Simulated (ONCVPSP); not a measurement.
## Scattering properties, ONCV potential for Nd (Z = 60)

```json
{
 "Element": "neodymium (Nd)",
 "Generator": "ONCVPSP 4.0.1",
 "Type": "optimised norm-conserving Vanderbilt (ONCV)",
 "Functional": "revPBE",
 "Relativity": "scalar-relativistic",
 "Frozen core": "[Kr] 4d10",
 "Valence charge": "14",
 "Reference configuration": "4f4 5s2 5p6 6s1.5 6p0.5",
 "Partial waves": "5s+6s: rc 2.25 bohr, ncon 3, nbas 7, qcut 5.4 1/bohr, 2 projectors; 5p+6p: rc 2.45 bohr, ncon 4, nbas 7, qcut 6.6 1/bohr, 2 projectors; d scattering state at 0.3 Ha: rc 2.10 bohr, ncon 5, nbas 8, qcut 4.7 1/bohr, 2 projectors, debl 1.4 Ha; 4f: rc 0.85 bohr, ncon 4, nbas 7, qcut 13.7 1/bohr, 1 projector",
 "Local potential": "polynomial inside 0.70 bohr (lpopt 5, dvloc0 0 Ha)",
 "Core correction": "polynomial model core, fcfact 0.7"
}
```

In the d channel the program set the typed energies aside and used 0.050, 1.450 Ha.

The phase is arctan(r·R′/R) of the radial function R(r), unwrapped; energies in Ha, scanned from -3 to 5 Ha. A pole is an energy at which the radial function vanishes at the test radius. The pseudo phase is shifted by a multiple of π to meet the all-electron one at the reference energy, and phase errors are pseudo minus all-electron; the curves can meet again beyond the range given. Levels narrower than the energy grid can be missing from the lists of poles.

```
channel  radius (bohr)  reference energy (Ha)  poles, all-electron      poles, pseudo  unbroken range about the reference energy with phases within 0.05 rad  phase error 1 Ha above the reference energy (rad)
      s           2.28                  -0.14          -1.21, 3.91  -1.21, 2.33, 4.28                                                              below 2.1                                             -0.017
      p           2.48                  -0.06          -0.50, 3.72        -0.50, 3.63                                                              below 4.9                                             -0.002
      d           2.14                   0.05                 1.50               1.50                                                        the whole range                                             +0.000
      f           0.86                  -0.09                 4.49               4.79                                                        the whole range                                             +0.002
```

Note: ghosts flagged at negative energy: s at -638.6 eV, p at -290.5 eV; GHOST(+) flagged for d at 13.3 eV. A true bound ghost makes a file unfit for plane-wave use.

Phases in the f channel:

```csv
E (Ha),all-electron,pseudo
-2.98,0.398,0.411
-2.54,0.209,0.220
-2.10,-0.016,-0.006
-1.66,-0.261,-0.254
-1.22,-0.499,-0.496
-0.78,-0.709,-0.708
-0.34,-0.882,-0.882
0.10,-1.020,-1.020
0.54,-1.129,-1.129
0.98,-1.217,-1.215
1.42,-1.288,-1.285
1.86,-1.347,-1.343
2.30,-1.397,-1.391
2.74,-1.441,-1.433
3.18,-1.478,-1.469
3.62,-1.512,-1.500
4.06,-1.543,-1.529
4.50,-1.571,-1.555
4.94,-1.598,-1.579
```

Run time: the ONCVPSP run behind this needed 5.4 s on one thread (processor not recorded).
